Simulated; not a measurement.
M(SMe)3 with several metals: PBE0-D4/def2-TZVP single points on relaxed structures, gas phase. Core potentials for Ce, Er, Gd, Nd, Pr, Tb, no spin–orbit coupling. HOMO and LUMO are taken over both spins. With an open 4f shell the SCF may have ended above the lowest state. The structures are stationary points that may keep the symmetry of their start.

Question: Estimate the order by HOMO (eV), lowest first.
A. Tb(SMe)3 (C3H9S3Tb) (septet)
B. Ce(SMe)3 (C3H9CeS3) (doublet)
C. Nd(SMe)3 (C3H9NdS3) (quartet)

Answer: A (-6.61), C (-6.50), B (-6.42).

In full:

```json
{"species": "Ce(SMe)3 (C3H9CeS3)", "atoms": "16", "state": "doublet", "geometry": "PBE-D4/def2-SVP", "HOMO (eV)": "-6.42", "LUMO (eV)": "-1.86", "gap (eV)": "4.56", "point group (within 0.1 Å)": "–"}
{"species": "Pr(SMe)3 (C3H9PrS3)", "atoms": "16", "state": "triplet", "geometry": "r2SCAN-D4/def2-SVP", "HOMO (eV)": "-6.45", "LUMO (eV)": "-2.21", "gap (eV)": "4.24", "point group (within 0.1 Å)": "–"}
{"species": "Nd(SMe)3 (C3H9NdS3)", "atoms": "16", "state": "quartet", "geometry": "PBE-D4/def2-SVP", "HOMO (eV)": "-6.50", "LUMO (eV)": "-2.42", "gap (eV)": "4.08", "point group (within 0.1 Å)": "–"}
{"species": "Gd(SMe)3 (C3H9GdS3)", "atoms": "16", "state": "octet", "geometry": "PBE-D4/def2-SVP", "HOMO (eV)": "-6.52", "LUMO (eV)": "-2.21", "gap (eV)": "4.31", "point group (within 0.1 Å)": "–"}
{"species": "Tb(SMe)3 (C3H9S3Tb)", "atoms": "16", "state": "septet", "geometry": "r2SCAN-D4/def2-SVP", "HOMO (eV)": "-6.61", "LUMO (eV)": "-2.22", "gap (eV)": "4.39", "point group (within 0.1 Å)": "–"}
{"species": "Er(SMe)3 (C3H9ErS3)", "atoms": "16", "state": "quartet", "geometry": "PBE-D4/def2-SVP", "HOMO (eV)": "-6.59", "LUMO (eV)": "-2.42", "gap (eV)": "4.17", "point group (within 0.1 Å)": "–"}
```

The gap (eV) runs from 4.08 (Nd(SMe)3) to 4.56 (Ce(SMe)3).

Wall time of the runs with 16 atoms in the input, where recorded: PBE-D4/def2-SVP relaxation (4 runs), 81 s to 4.6 min each; PBE0-D4/def2-TZVP single point (7 runs), 44 s to 19 min each; r2SCAN-D4/def2-SVP relaxation (2 runs), 18 to 58 min each. They ran on 4 threads of various AMD EPYC, Arm Neoverse and Intel Xeon processors. Launch command of the longest: `dft run in.yaml --threads 4 --pin off --events-out ev --progress --plain --max-ram 6963MiB`. This isn't a like-for-like benchmark. The hosts were shared, so the times are rough. The program was a development build.
